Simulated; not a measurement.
One start relaxed at several levels (unnamed code in def2-TZVP; correlated levels with the program's default frozen cores; the program runs unrestricted): [MnO]+, multiplicity 7.

```xyz
2

Mn     0.0156     0.0035    -0.9213
O     -0.0156    -0.0035     0.9213
```
Charge +1, spin multiplicity 7.

CCSD(T) started from a stationary point reached with PBE0/def2-TZVP. Bonds are judged by distance (1.2 times the sum of covalent radii, 1.32 for bridging hydrogen, 1.5 where pieces are held stiffly; atoms across a flat four-ring of two O, N, S or halogen bridges, and doubly bridged s-block atoms, are not joined).

The multiplicity alone is fixed; the levels may sit in different spatial states.

| level | first stationary point | lowering from it (kcal/mol) | final structure | point group | Mn–O bonds (Å) | lowest mode (cm⁻¹) | rough cost (core-s, shared machine) |
|---|---|---|---|---|---|---|---|
| PBE | minimum | 0.0 | same bonds | C∞v | 1.842 | 658 | 30 |
| r2SCAN | minimum | 0.0 | same bonds | C∞v | 1.833 | 686 | 40 |
| B3LYP (VWN5) | minimum | 0.0 | same bonds | C∞v | 1.848 | 672 | 30 |
| PBE0 | minimum | 0.0 | same bonds | C∞v | 1.837 | 689 | 30 |
| CCSD(T) | minimum | 0.0 | same bonds | C∞v | 1.857 | 667 | 1000 (from a pre-relaxed start) |

PBE: At this level the state lies 20.4 kcal/mol above the end found at multiplicity 5, a state with doubts of its own.
PBE, B3LYP (VWN5): At the end point <S²> = 12.01.
r2SCAN: At this level the state lies 12.8 kcal/mol above the end found at multiplicity 5, a state with doubts of its own.
r2SCAN, PBE0: At the end point <S²> = 12.02.
B3LYP (VWN5): At this level the state lies 11.2 kcal/mol above the end found at multiplicity 5, a state with doubts of its own.
PBE0: At this level the state lies 10.2 kcal/mol above the end found at multiplicity 5, a state with doubts of its own.
CCSD(T): At this level the state lies 9.65 kcal/mol above the end found at multiplicity 5, a state with doubts of its own.
CCSD(T): At the end point <S²> of the reference = 12.02.
CCSD(T): Frozen core orbitals: 6, fewer than the noble-gas cores hold.
